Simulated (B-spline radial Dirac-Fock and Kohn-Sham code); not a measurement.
Binding energies of Pa⁵⁶⁺

System: the Pa⁵⁶⁺ ion, configuration [Ar] 3d10 4s2 4p5; nuclear rms radius 5.6995 fm (A = 231).

The run's input, task.json:

```json
{"items": [{
  "Z": 91,
  "q": 56,
  "cfg": [[1, 0, 2], [2, 0, 2], [2, 1, 6], [3, 0, 2], [3, 1, 6], [3, 2, 10], [4, 0, 2], [4, 1, 5]],
  "A": 231,
  "rrms": 5.6995,
  "do": ["binding"]
}]}
```

Command: `python xray_run.py task.json out`

The computed values come from a radial B-spline solver: Dirac-Fock (average of configuration) total-energy differences with a finite nucleus, the Breit interaction including its frequency dependence, and self-energy and vacuum-polarisation corrections. The model has no electron correlation. Energies are counted from the vacuum level. Subshells whose hole state is unreliable or did not converge are left out.

All terms are in eV, carry their sign (relaxation lowers the binding energy) and add up to the binding energy; ⟨r⟩ is the mean radius of the orbital in the initial state.

```
subshell  −ε (Koopmans)  relaxation    Gaunt  retardation      QED  binding energy  ⟨r⟩ (bohr)
      1s       116585.9      -63.74  -514.76        50.05  -246.28        115811.1       0.014
      2s        24428.4      -24.54   -63.68         5.06   -40.56         24304.6       0.057
   2p1/2        23640.1      -29.71  -105.21         9.99    -2.98         23512.2       0.047
      3s         8442.4       -5.36   -14.12         1.24    -9.88          8414.3       0.147
   3p1/2         8094.3       -6.26   -22.67         1.92    -1.04          8066.3       0.138
   3d3/2         6682.3       -6.80   -10.61         1.07     0.66          6666.7       0.134
   3d5/2         6503.2       -6.22    -7.72         1.17     0.21          6490.7       0.139
      4s         4019.5       -0.67    -4.81         0.52    -3.27          4011.3       0.295
      4p         3663.5       -0.67    -5.70         1.11    -0.45          3657.8       0.314
```

For the deepest level, K (1s), the Breit terms make up -0.401 % of the binding energy, QED -0.213 % and orbital relaxation -0.055 %.

Spin-orbit splittings: 3d 176.0 eV.

Going to the tabulated ground configuration of the next ion removes an electron from N2,3 (4p), computed at 3657.8 eV. NIST lists 3558 ± 5 eV as the ionisation energy of this species (theoretical), -99.83 eV from the computed value. Where a p, d or f shell is open in either ion the computed value averages over both j values and all terms, while the table refers to the lowest levels; that difference holds spin-orbit splitting (largest in heavy or highly charged ions), term energies where several electrons share open shells, and correlation, and it can reach 10 % or more.
